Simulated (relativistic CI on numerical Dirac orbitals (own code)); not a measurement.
One change at a time: Md LXX

Base calculation: Dirac-Coulomb-Breit CI, KLI orbitals optimised for each configuration, model QED (radiative potential, 1s self-energy scaled to tabulated hydrogen-like ionisation energies), unscaled Slater integrals.

CI space (outside the closed core [Ar] 3d10): 4s2 4p2, 4s2 4p 4d, 4s 4p3, 4s2 4d2, 4p4, 4s2 4p 4f, 4s 4p2 4d, 4s2 4f2, 4s 4p2 4f, 4p2 4d2, 4s2 4d 4f, 4s 4p 4d2, 4p3 4d, 4p2 4f2, 4s 4p 4d 4f, 4p3 4f, 4s 4p 4f2, 4s2 4d 5s, 4p2 4d 4f, 4s2 4p 5s, 4s2 4f 5s, 4s2 4p 5p, 4s 4p 4d 5s, 4p3 5s, 4s2 4p 5d, 4s 4p2 5s, 4s 4p 4f 5s, 4s2 4p 5f, 4p2 4d 5s, 4s2 4p 5g, 4s 4p2 5p, 4s2 5s2, 4p2 4f 5s, 4s 4p2 5d, 4s2 4p 6s, 4s 4p2 5f. Levels of other configurations are missing.

Variants: (1) one mean potential for all configurations. Shifts of the energy above 4s2 4p2 3P_0, in eV, for the lowest level and the first level of each name with at least 55 % of one term (blank where a level changes its place among those of its configuration and J or its character, or is not in the variant):

```tsv
Level	Base	Δ(1)
4s2 4p2 3P_0	0.00	0.00
4s2 4p2 3P_1	516.41	0.00
4s2 4p2 1D_2	522.86	0.00
4s2 4p 4d 3F°_2	768.32	-0.13
4s2 4p2 3P_2	1044.45	0.00
4s2 4p2 1S_0	1058.98	0.00
4s2 4p 4f 3G_3	1154.77	-0.48
4s 4p3 3D°_3	1215.20	+0.03
4s 4p3 3P°_0	1223.67	+0.03
4s 4p3 1D°_2	1238.52	+0.02
4s2 4p 4d 3P°_0	1314.53	-0.13
4s2 4p 4d 3F°_4	1395.98	-0.14
4p4 3P_2	1413.13	+0.03
4s2 4p 4d 3D°_3	1423.53	-0.14
4s2 4p 4d 1P°_1	1428.98	-0.14
4s 4p2 4d 5D_0	1447.67	-0.08
4s 4p2 4d 3P_0	1513.90	-0.10
4s 4p2 4d 3G_5	1563.48	-0.10
```

At this charge energies of transitions that change n are usually good to better than 1 %, and those within a shell (Δn = 0) to a few per cent.

Ionisation energy from the two ground configurations alone: base 5582.68 eV. The NIST ASD value (theoretical) is 5580 eV.

LS names give the leading component of a level, which can be under half, so a name can repeat, a term be missing and a line seem to break the LS rules.

Timing: of two timed runs behind this, the shorter took 1.6 s of wall time and the longer 3.2 s, on one thread (processor not recorded).
